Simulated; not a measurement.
CH₂F₃O₃S (SMILES O=S(=O)([OH2+])C(F)(F)F), charge +1, singlet, at a GFN2-xTB geometry; MP2/STO-3G run with an electronic-structure code.

A correct input:

Here is a job for the program.
Input:
```yaml
crystal:
  periodic: [false, false, false]
  atoms:
    - {symbol: O, position_ang: [-1.15882728, -1.43604996, 0.61183593]}
    - {symbol: S, position_ang: [-0.68826019, -0.12337787, 0.50901837]}
    - {symbol: O, position_ang: [-1.07012657, 0.95605984, 1.31157998]}
    - {symbol: O, position_ang: [-1.45627572, 0.39805813, -1.17618158]}
    - {symbol: C, position_ang: [1.07298322, 0.02300737, -0.21466495]}
    - {symbol: F, position_ang: [1.91728231, -0.28227785, 0.72194299]}
    - {symbol: F, position_ang: [1.18697518, 1.26112861, -0.60956704]}
    - {symbol: F, position_ang: [1.11009269, -0.81226390, -1.21607936]}
    - {symbol: H, position_ang: [-1.96513327, -0.27541015, -1.67610407]}
    - {symbol: H, position_ang: [-1.90791815, 1.26758606, -1.22474418]}
basis:
  gaussian:
    orbitals: STO-3G
total_charge: 1
magnetization: {spin_polarized: false}
correlation: {method: mp2}
```

It converges to -947.08982 Eh.

Edit:
```diff
 total_charge: 1
-magnetization: {spin_polarized: false}
+magnetization: {spin_polarized: true, initial_magnetization: 1}
 correlation: {method: mp2}
```

Q: Predict the outcome of the edited job.

A: initial_magnetization was given the multiplicity, not the unpaired electrons. The program stops before any SCF cycle: `Error: a molecule whose nuclei and cores have a total charge of 75 cannot have a net charge of 1 together with 1 unpaired electrons`.

Edit:
```diff
   atoms:
-    - {symbol: O, position_ang: [-1.15882728, -1.43604996, 0.61183593]}
+    - {symbol: O, position: [-1.15882728, -1.43604996, 0.61183593]}
```

Q: Predict the outcome of the edited job.

A: position was typed without its unit. The program stops before any SCF cycle: `Error: invalid value for 'crystal.atoms': an atom of a molecule in open space has symbol and position_ang alone`.

Edit:
```diff
 crystal:
-  periodic: [false, false, false]
   atoms:
```

Q: Predict the outcome of the edited job.

A: periodic was left out. The program stops before any SCF cycle: `Error: YAML parse error: error: line 2 column 3: crystal: missing field 'lattice' (a structure is typed as 'lattice' and 'atoms', a molecule's as 'atoms' in Å alone, or read from a run's directory, 'checkpoint')`.

Edit:
```diff
 total_charge: 1
-magnetization: {spin_polarized: false}
+magnetization: {spin_polarized: true, initial_magnetization: 2}
 correlation: {method: mp2}
```

Q: What does the program do after this edit?

A: 2 unpaired electrons were typed, another state of the same parity. The run ends without an error, but with the wrong result: -946.93068 Eh against -947.08982 Eh for the correct input (99.9 kcal/mol). Signs: <S^2> 2.03 in place of 0.00.
